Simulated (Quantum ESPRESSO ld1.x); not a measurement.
Input file for ld1.x (Quantum ESPRESSO 7.5):

```
 &input
    atom='Pa',
    iswitch=1,
    rel=1,
    lsd=1,
    dft='SLA-VWN',
    config='[Xe] 4f14 5d10 6s1 6p0 7s0',
    verbosity='high',
    prefix='ld1',
    max_out_wfc=37,
    file_charge='ld1.rho',
 /
```

Command: `OMP_NUM_THREADS=1 ld1.x < ld1.in > ld1.out`

It prints (banner and zero overlaps left out):

```
     Program LD1 v.7.5 starts

     --------------------------- All-electron run ----------------------------

     scalar relativistic calculation

     atomic number is 91.00
     dft =SLA-VWN   lsd =1 sic =0 latt =0  beta=0.20 tr2=1.0E-14
     Exchange-correlation= SLA-VWN
                           (   1   2   0   0   0   0   0)
     mesh =2141 r(mesh) = 100.39782 a.u. xmin = -8.00 dx = 0.00800
     1 Ry =  13.60569312 eV, c = 137.03599908

     n l     nl                  e(Ry)          e(Ha)          e(eV)
     1 0     1S 1( 1.00)   -8316.590079110   -4158.295039555-113152.9724461
     2 0     2S 1( 1.00)   -1559.384762653    -779.692381326 -21216.5105413
     2 1     2P 1( 3.00)   -1302.249919604    -651.124959802 -17718.0127756
     3 0     3S 1( 1.00)    -402.089171278    -201.044585639  -5470.7018725
     3 1     3P 1( 3.00)    -330.550643113    -165.275321556  -4497.3706118
     4 0     4S 1( 1.00)    -111.434091889     -55.717045944  -1516.1380577
     4 1     4P 1( 3.00)     -88.047802864     -44.023901432  -1197.9513859
     3 2     3D 1( 5.00)    -267.548168017    -133.774084009  -3640.1782697
     5 0     5S 1( 1.00)     -34.550989197     -17.275494598   -470.0901561
     5 1     5P 1( 3.00)     -27.256610706     -13.628305353   -370.8450808
     4 2     4D 1( 5.00)     -64.214185645     -32.107092823   -873.6785040
     4 3     4F 1( 7.00)     -38.815369797     -19.407684898   -528.1100099
     5 2     5D 1( 5.00)     -19.433924573      -9.716962287   -264.4120139
     6 0     6S 1( 1.00)     -14.776461556      -7.388230778   -201.0440014
     6 1     6P 1( 0.00)     -12.389792371      -6.194896185   -168.5717129
     7 0     7S 1( 0.00)      -8.264151032      -4.132075516   -112.4395029
     1 0     1S 2( 1.00)   -8316.582049774   -4158.291024887-113152.8632014
     2 0     2S 2( 1.00)   -1559.380577861    -779.690288931 -21216.4536043
     2 1     2P 2( 3.00)   -1302.245989510    -651.122994755 -17717.9593039
     3 0     3S 2( 1.00)    -402.084874194    -201.042437097  -5470.6434077
     3 1     3P 2( 3.00)    -330.546370886    -165.273185443  -4497.3124852
     4 0     4S 2( 1.00)    -111.427782828     -55.713891414  -1516.0522185
     4 1     4P 2( 3.00)     -88.040860678     -44.020430339  -1197.8569327
     3 2     3D 2( 5.00)    -267.544111212    -133.772055606  -3640.1230740
     5 0     5S 2( 1.00)     -34.535155153     -17.267577576   -469.8747230
     5 1     5P 2( 3.00)     -27.234838551     -13.617419276   -370.5488556
     4 2     4D 2( 5.00)     -64.206649852     -32.103324926   -873.5759743
     4 3     4F 2( 7.00)     -38.807739902     -19.403869951   -528.0061999
     5 2     5D 2( 5.00)     -19.396293301      -9.698146650   -263.9000144
     6 0     6S 2( 0.00)     -14.664615948      -7.332307974   -199.5222644
     6 1     6P 2( 0.00)     -12.272552340      -6.136276170   -166.9765810
     7 0     7S 2( 0.00)      -8.211846477      -4.105923239   -111.7278631

     final scf error:  6.6E-15 reached in  28 iterations

     Etot =  -54313.466178 Ry,  -27156.733089 Ha, -738972.353260 eV
     Total magnetization:    1.00 Bohr mag.

     Ekin =   63661.612515 Ry,   31830.806257 Ha,  866160.363588 eV
     Encl = -136287.195625 Ry,  -68143.597812 Ha,-1854281.760263 eV
     Eh   =   19197.722541 Ry,    9598.861271 Ha,  261198.321554 eV
     Exc  =    -885.605609 Ry,    -442.802804 Ha,  -12049.278139 eV
```

Run on one thread of a shared host, so times are rough (Intel(R) Xeon(R) Processor @ 2.60GHz): 0.85 s of CPU time, 0.89 s wall, 28 iterations on 2141 mesh points.
